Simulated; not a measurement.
The lutetium ion Lu2+, 69 electrons, occupied as [Xe] 4f14 6s1. Method: Dirac Kohn-Sham, XLYP, spin-unpolarised, spherical densities, point nucleus; computed with a radial shooting solver on a logarithmic mesh with Libxc functionals.

X-ray form factor f0, the Fourier transform of the density (f0(0) = 69):

| sin(theta)/lambda (1/angstrom) | f0 (electrons) |
|---|---|
| 0.05 | 68.235 |
| 0.1 | 66.172 |
| 0.15 | 63.301 |
| 0.2 | 60.036 |
| 0.25 | 56.626 |
| 0.3 | 53.224 |
| 0.4 | 46.841 |
| 0.5 | 41.325 |
| 0.6 | 36.671 |
| 0.8 | 29.336 |
| 1 | 23.998 |
| 1.25 | 19.543 |
| 1.5 | 16.778 |
| 2 | 13.270 |

The calculation behind this took 0.29 s on one thread of Arm Neoverse N1. The host was shared, so the time is rough.
